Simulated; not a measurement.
M(CO)(SH) with several metals: LC-ωPBE/def2-TZVP single points on relaxed structures, gas phase. Core potentials for Ag, Au, no spin–orbit coupling. Binding counts from free atoms in the multiplicity of their measured ground term, without zero-point energy. Names give formal oxidation states. The structures are stationary points that may keep the symmetry of their start.

```
            species  atoms    state            geometry  HOMO (eV)  LUMO (eV)  gap (eV)  binding per atom (eV)  point group (within 0.1 Å)
Cu(CO)(SH) (CHCuOS)      5  singlet  r2SCAN-D4/def2-SVP      -9.02      -0.19      8.83                   3.85                          Cs
Au(CO)(SH) (CHAuOS)      5  singlet    PBE-D4/def2-TZVP      -9.29      -0.22      9.06                   3.82                           –
Ag(CO)(SH) (CHAgOS)      5  singlet  B3LYP-D4/def2-TZVP      -8.75      -0.25      8.49                   3.66                           –
```

The gap (eV) runs from 8.49 (Ag(CO)(SH)) to 9.06 (Au(CO)(SH)).

Time and hardware: 9 of the runs behind this (inputs of 5 atoms) took 1.2 to 12 s of wall time each (median 2 s), on 4 threads of Arm Neoverse V2. The hosts were shared, and the program was a development build.
